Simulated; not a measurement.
Results at the PBE0-D4/def2-TZVP geometry: LUMO energy (PBE0/def2-TZVPP) -1.44 eV; LUMO energy (PBE/def2-TZVPP) -2.33 eV; size of the dipole moment (ωB97M-V/def2-TZVPP) 1.22 D.

Each molecule was computed in one conformer, which needn't be the lowest.

Task: Which molecule gave them?
A. `BNC(C)C`
B. `COB(O)OC`
C. `C[Se]BCl`
D. `ClB[SeH]`

Result: D. The others give `C[Se]BCl`: -1.22, -2.09, 2.22; `BNC(C)C`: 0.27, -0.67, 2.09; `COB(O)OC`: 0.92, 0.09, 0.28.

Wall times of runs on species here: PBE0-D4/def2-TZVP vibrational analysis (4 runs), 90 s to 2.9 min each. They ran on 2 to 4 threads of various Arm Neoverse and Intel Xeon processors (where recorded). Some shared hosts; development build.
